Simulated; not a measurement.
Reaction (redistribution): `CC(C)[O][In]([Cl])[Cl]` + `[OH][GaH][F]` → `[OH][In]([Cl])[Cl]` + `CC(C)[O][GaH][F]`

Isolated molecules relaxed with PBE0-D4/def2-TZVP; ΔE leaves out vibrations. CBS: MP2 limit from def2 TZ/QZ plus the TZ coupled-cluster correction, frozen cores. Functionals use def2-TZVPP. def2 core potentials past Kr. For Ga, In outer-core shells are correlated without core-valence functions, which leaves a few kJ/mol of doubt a bond. Scalar relativity is left out up to krypton. One conformer a species, not always the lowest.

| level | ΔE (kJ/mol) |
| --- | --- |
| ωB97X-V | -4.5 |
| ωB97M-V | -4.1 |

Problem. What does CCSD(T)/CBS give? (Estimate.)

Solution. The calculation gave: +0.3 kJ/mol. The listed levels differ from it by -4.8, -4.4 kJ/mol.

Largest T1 diagnostic among the species: 0.015.

In def2-TZVPP, CCSD(T) changes the Hartree–Fock value by +7.5 kJ/mol (the triples alone add +1.4 kJ/mol) and MP2 changes it by +9.0 kJ/mol.

CCSD(T)/CBS has its own doubt, a few kJ/mol and more with outer-core shells, so smaller differences from it don't rank the levels.

Wall times of runs on species here: PBE0-D4/def2-TZVP vibrational analysis (2 runs), 46 to 96 s each. They ran on 2 threads (processor not recorded). Development build of the program.
